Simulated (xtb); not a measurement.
xtb input:

```bash
xtb mol.xyz --gfn 2 --ohess tight --chrg 0 --uhf 1
```
mol.xyz:
```
10

Si    -2.09963574     0.42140839    -0.28274456
C     -0.26656513     0.25807086    -0.01797255
N      0.53743736     1.32330892    -0.09332277
C      1.83398523     0.94605846     0.11736598
C      2.06319606    -0.40240212     0.21383144
S      0.55488213    -1.22437352     0.16528862
H     -2.65143505    -0.96195219    -0.21154135
H     -2.48489126     1.03391271    -1.51312921
H     -2.67958672     1.21758051     0.88494024
H      3.06136333    -0.90547644     0.37011561
```

Task: What final total energy does it print?

Result: -16.24298 Eh (GFN2-xTB), for the doublet 2-silylthiazol-4-yl radical. The Hessian at the optimised geometry has one imaginary frequency (33i cm⁻¹), so this is the energy of a shallow saddle point rather than a confirmed minimum.
